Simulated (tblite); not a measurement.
Parent: `[CH3:1]/[CH:2]=[N:3]\[SiH:4]([CH3:5])[CH3:6]` with C2–N3–Si4–C5 -122°, C4H11NSi.

The geometries are computed with GFN2-xTB (gas phase). One conformer each, not checked by frequencies here.

```csv
coordinate of the parent,value
C1–C2,1.493 Å
C2=N3,1.249 Å
N3–Si4,1.720 Å
Si4–C5,1.898 Å
Si4–C6,1.898 Å
C1–C2–N3,128.1°
C2–N3–Si4,137.6°
N3–Si4–C5,104.3°
N3–Si4–C6,104.4°
C5–Si4–C6,111.4°
```

Question: How does the shared frame change in `[CH3:1][N:2]([CH3:3])[CH2:4]/[CH:5]=[N:6]\[SiH:7]([CH3:8])[CH3:9]` with C1–N2–C4–C5 -167°, N2–C4–C5–N6 -147°, C5–N6–Si7–C8 -115°, C6H16N2Si? Atoms pair as C1 = C4, C2 = C5, N3 = N6, Si4 = Si7, C5 = C8, C6 = C9 (parent first).

Answer: 
| parent | relative | value in the relative | change |
| --- | --- | --- | --- |
| C1–C2 | C4–C5 | 1.501 Å | +0.008 |
| C2=N3 | C5=N6 | 1.248 Å | -0.001 |
| N3–Si4 | N6–Si7 | 1.722 Å | +0.002 |
| Si4–C5 | Si7–C8 | 1.898 Å | 0.000 |
| Si4–C6 | Si7–C9 | 1.898 Å | 0.000 |
| C1–C2–N3 | C4–C5–N6 | 127.5° | -0.6 |
| C2–N3–Si4 | C5–N6–Si7 | 136.9° | -0.7 |
| N3–Si4–C5 | N6–Si7–C8 | 104.3° | 0.0 |
| N3–Si4–C6 | N6–Si7–C9 | 104.4° | 0.0 |
| C5–Si4–C6 | C8–Si7–C9 | 111.3° | -0.1 |

Of the parent's bonds, C1–C2 changes most (+0.008 Å). Bonds of the relative outside the shared frame: C1–N2 1.448, N2–C3 1.449, N2–C4 1.450 Å. Point group Cs → C1.

Question: How does the shared frame change in `[CH3:1]/[CH:2]=[N:3]\[Si:4]([CH3:5])([CH3:6])[Cl:7]` with C2–N3–Si4–C5 121°, C4H10ClNSi? Atoms pair as C1 = C1, C2 = C2, N3 = N3, Si4 = Si4, C5 = C5, C6 = C6 (parent first).

Answer: 
```csv
parent,relative,value in the relative,change
C1–C2,C1–C2,1.489 Å,-0.004
C2=N3,C2=N3,1.252 Å,+0.003
N3–Si4,N3–Si4,1.716 Å,-0.004
Si4–C5,Si4–C5,1.898 Å,0.000
Si4–C6,Si4–C6,1.898 Å,0.000
C1–C2–N3,C1–C2–N3,128.3°,+0.2
C2–N3–Si4,C2–N3–Si4,139.5°,+1.9
N3–Si4–C5,N3–Si4–C5,105.9°,+1.6
N3–Si4–C6,N3–Si4–C6,105.8°,+1.4
C5–Si4–C6,C5–Si4–C6,113.2°,+1.8
```

Of the parent's bonds, C1–C2, C2–N3 and N3–Si4 change most and about equally (-0.004 to +0.003 Å). Bonds of the relative outside the shared frame: Si4–Cl7 2.064 Å.

Question: How does the shared frame change in `[CH3:1]/[CH:2]=[N:3]\[Si@H:4]([CH3:5])[CH2:6][C:7]([CH3:8])=[O:9]` with C2–N3–Si4–C5 -159°, N3–Si4–C6–C7 -4°, Si4–C6–C7–C8 93°, C6H13NOSi? Atoms pair as C1 = C1, C2 = C2, N3 = N3, Si4 = Si4, C5 = C5, C6 = C6 (parent first).

Answer: 
```json
{"parent": "C1–C2", "relative": "C1–C2", "value in the relative": "1.485 Å", "change": "-0.008"}
{"parent": "C2=N3", "relative": "C2=N3", "value in the relative": "1.254 Å", "change": "+0.005"}
{"parent": "N3–Si4", "relative": "N3–Si4", "value in the relative": "1.716 Å", "change": "-0.004"}
{"parent": "Si4–C5", "relative": "Si4–C5", "value in the relative": "1.894 Å", "change": "-0.004"}
{"parent": "Si4–C6", "relative": "Si4–C6", "value in the relative": "1.934 Å", "change": "+0.036"}
{"parent": "C1–C2–N3", "relative": "C1–C2–N3", "value in the relative": "127.4°", "change": "-0.7"}
{"parent": "C2–N3–Si4", "relative": "C2–N3–Si4", "value in the relative": "134.6°", "change": "-3.0"}
{"parent": "N3–Si4–C5", "relative": "N3–Si4–C5", "value in the relative": "104.7°", "change": "+0.4"}
{"parent": "N3–Si4–C6", "relative": "N3–Si4–C6", "value in the relative": "104.9°", "change": "+0.5"}
{"parent": "C5–Si4–C6", "relative": "C5–Si4–C6", "value in the relative": "109.9°", "change": "-1.5"}
```

Of the parent's bonds, Si4–C6 changes most (+0.036 Å). Bonds of the relative outside the shared frame: C6–C7 1.483, C7–C8 1.509, C7=O9 1.212 Å. Point group Cs → C1.

Question: How does the shared frame change in `[CH2:1]=[N:2][SiH:3]([CH3:4])[CH3:5]` with C1–N2–Si3–C4 -123°, C3H9NSi? Atoms pair as C2 = C1, N3 = N2, Si4 = Si3, C5 = C4, C6 = C5 (parent first).

Answer: 
```csv
parent,relative,value in the relative,change
C2=N3,C1=N2,1.246 Å,-0.003
N3–Si4,N2–Si3,1.728 Å,+0.008
Si4–C5,Si3–C4,1.898 Å,0.000
Si4–C6,Si3–C5,1.898 Å,0.000
C2–N3–Si4,C1–N2–Si3,135.0°,-2.6
N3–Si4–C5,N2–Si3–C4,104.5°,+0.2
N3–Si4–C6,N2–Si3–C5,104.2°,-0.2
C5–Si4–C6,C4–Si3–C5,111.1°,-0.3
```

Of the parent's bonds, N3–Si4 changes most (+0.008 Å).

Run times: 5 timed runs behind this (GFN2-xTB geometry optimisation; inputs of 14 to 25 atoms) needed 0.39 to 2.7 s of wall time each (median 1.1 s), on one thread of Arm Neoverse V1. The hosts were shared with other jobs.
